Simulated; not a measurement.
Reaction (ligand exchange at a B–C bond): `FCB(Cl)O[SiH3]` + HBr → `[SiH3]OB(Cl)Br` + `CF`

Calculated with an electronic-structure code (gas phase, PBE0-D4/def2-TZVP geometries, no zero-point term in ΔE). CBS: MP2 limit from def2 TZ/QZ plus the TZ coupled-cluster correction, frozen cores. This one scheme is used for every species. Functionals use def2-TZVPP. B3LYP here is the variant with VWN-RPA as its local correlation; programs differ in this. For Br outer-core shells are correlated without core-valence functions, which leaves a few kJ/mol of doubt a bond. Scalar relativity is left out up to krypton. One conformer a species, not always the lowest.

`FCB(Cl)O[SiH3]`:

Z-matrix (Å, degrees):
```
C
B 1 1.572
F 1 1.382 2 112.8
H 1 1.098 2 110.1 3 121.5
H 1 1.098 2 110.1 3 -121.5
O 2 1.332 1 122.8 3 -0.1
Cl 2 1.780 1 116.4 3 179.9
Si 6 1.666 2 133.8 1 -180.0
H 8 1.482 6 109.6 2 60.4
H 8 1.482 6 109.5 2 -60.9
H 8 1.479 6 105.9 2 179.8
```

HBr:

Cartesian coordinates in Å:
```
Br -0.295 0.573 -0.299
H 0.295 -0.573 0.299
```

`[SiH3]OB(Cl)Br`:

Cartesian coordinates in Å:
```
Si 0.410 0.055 1.204
O -0.562 -0.483 -0.042
B -0.625 -0.209 -1.341
Cl -1.814 -0.994 -2.354
Br 0.590 1.060 -2.146
H 1.822 -0.273 0.902
H 0.232 1.515 1.370
H -0.052 -0.671 2.407
```

`CF`:

Cartesian coordinates in Å:
```
C 0.003 0.040 0.046
F -0.058 -0.852 -1.000
H 1.009 0.461 0.099
H -0.229 -0.485 0.976
H -0.725 0.837 -0.121
```

```json
{"level": "r2SCAN-D4", "ΔE (kcal/mol)": "-16.8"}
{"level": "B3LYP-D4", "ΔE (kcal/mol)": "-16.5"}
{"level": "B2PLYP", "ΔE (kcal/mol)": "-17.1"}
{"level": "r2SCAN", "ΔE (kcal/mol)": "-16.9"}
{"level": "B3LYP", "ΔE (kcal/mol)": "-16.1"}
{"level": "CCSD(T)/def2-TZVPP", "ΔE (kcal/mol)": "-16.9"}
{"level": "MP2/def2-QZVPP", "ΔE (kcal/mol)": "-19.3"}
{"level": "MP2/CBS(def2)", "ΔE (kcal/mol)": "-19.5"}
```

Task: What does CCSD(T)/CBS give? (Best estimate.)

Result: the program gave: -17.4 kcal/mol. The listed levels differ from it by 0.6, 0.9, 0.3, 0.5, 1.3, 0.5, -1.9, -2.1 kcal/mol.

Largest T1 diagnostic among the species: 0.012.

CCSD(T)/CBS has its own doubt, a few kJ/mol and more with outer-core shells, so smaller differences from it don't rank the levels.

Wall-clock times of runs on species here (2 to 11 atoms): PBE0-D4/def2-TZVPP single point (4 runs), 0.5 to 4 s each on 2 to 4 threads; B3LYP-D4/def2-TZVPP single point (4 runs), 0.55 to 6 s each on 2 to 4 threads; PBE0-D4/def2-TZVP vibrational analysis (3 runs), 3.5 s to 2.7 min each on 2 to 4 threads; CCSD(T)/def2-QZVPP single point (2 runs), 6.5 to 16 s each on 2 threads; MP2/def2-QZVPP single point (2 runs), 22 to 24 s each on 4 threads; CCSD(T)/def2-TZVPP single point (4 runs), 0.89 s to 3.9 min each on 2 to 4 threads. They ran on various AMD EPYC and Arm Neoverse processors (where recorded). Some hosts were shared, so the times are rough. The program was a development build.
